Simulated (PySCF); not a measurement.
C5H16OSi3.
SMILES with atom numbers: `[CH3:1][Si:2]([CH3:3])([CH3:4])[O:5][SiH:6]1[CH2:7][SiH2:8][CH2:9]1` (hydrogens: H10, H11, H12 on C1; H13, H14, H15 on C3; H16, H17, H18 on C4; H19 on Si6; H20, H21 on C7; H22, H23 on Si8; H24, H25 on C9)

Cartesian coordinates in Å at the PBE0-D3(BJ)/def2-SVP level; atoms count from 1:
```xyz
25
C5H16OSi3 angstrom
C     -1.4320   -1.5766    0.8076
Si    -1.4657    0.2287    0.3025
C     -2.8960    1.1180    1.1125
C     -1.5455    0.3826   -1.5644
O     -0.0666    0.9722    0.8446
Si     1.5836    0.9503    0.7961
C      2.3109   -0.7754    1.1167
Si     2.5480   -0.9270   -0.7652
C      2.2713    0.9432   -0.9756
H     -1.3035   -1.6766    1.8969
H     -2.3739   -2.0777    0.5319
H     -0.6084   -2.1166    0.3152
H     -2.9010    2.1841    0.8375
H     -2.8234    1.0524    2.2092
H     -3.8592    0.6805    0.8063
H     -0.7061   -0.1460   -2.0417
H     -1.5050    1.4387   -1.8738
H     -2.4807   -0.0502   -1.9545
H      2.0737    2.0477    1.6823
H      1.6872   -1.5171    1.6357
H      3.2813   -0.7105    1.6376
H      1.4570   -1.7287   -1.4051
H      3.8647   -1.4656   -1.2291
H      3.2295    1.4870   -1.0389
H      1.6176    1.2944   -1.7869
```

Computed with PySCF at PBE0/pcSseg-1, non-relativistic, on one gas-phase PBE0-D3(BJ)/def2-SVP geometry that isn't relaxed in the solvent. The solvent is an IEF-PCM continuum (cavity from Bondi-type radii × 1.2). The model holds no explicit solvent molecules, cavitation or dispersion.

```csv
run,E − E(gas) (kJ/mol),HOMO (eV),HOMO–LUMO gap (eV),dipole (D)
gas,0.00,-7.54,8.10,0.57
P,-7.17,-7.49,8.11,0.72
Q,-9.81,-7.49,8.12,0.80
```

The runs were made in acetone and chloroform. Which run belongs to which solvent?

P = chloroform, Q = acetone. The dielectric constants are 4.711 (chloroform), 20.49 (acetone), and the energy falls further as ε rises. In this model the ground state sees the solvent through ε alone.

How constant is the ratio of the lowering to (ε − 1)/(2ε + 1)?

```json
{"solvent": "chloroform", "(ε − 1)/(2ε + 1)": "0.356", "E − E(gas) (kJ/mol)": "-7.17", "ratio (kJ/mol)": "-20.1", "polarisation term (kJ/mol)": "-7.58"}
{"solvent": "acetone", "(ε − 1)/(2ε + 1)": "0.464", "E − E(gas) (kJ/mol)": "-9.81", "ratio (kJ/mol)": "-21.1", "polarisation term (kJ/mol)": "-10.63"}
```

The ratio changes by +4.9 % in size from chloroform to acetone. The polarisation term is half the interaction of the solute with the induced surface charges.

Cost: 3 timed runs behind this (PBE0/pcSseg-1 NMR shielding; inputs of 25 atoms) needed 1.8 to 2 min of wall time each, on one thread of Arm Neoverse N1. The hosts were shared with other jobs.
